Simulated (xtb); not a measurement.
xtb was given this input:
```
$ xtb mol.xyz --gfn 2 --uhf 1 --opt vtight --json

# file mol.xyz
4

O      1.23274770    -0.30800052     0.02093102
C     -0.02092997    -0.15319649    -0.03460833
O     -1.05202232    -0.62346915     0.00063935
H     -0.09590820     1.10663570     0.00838190
```

Q: Estimate the total energy at the end of the optimisation that GFN2-xTB (xtb) returns for this input.

A: -10.6992 Eh

Q: What dipole moment does GFN2-xTB give?

A: 2.44 D
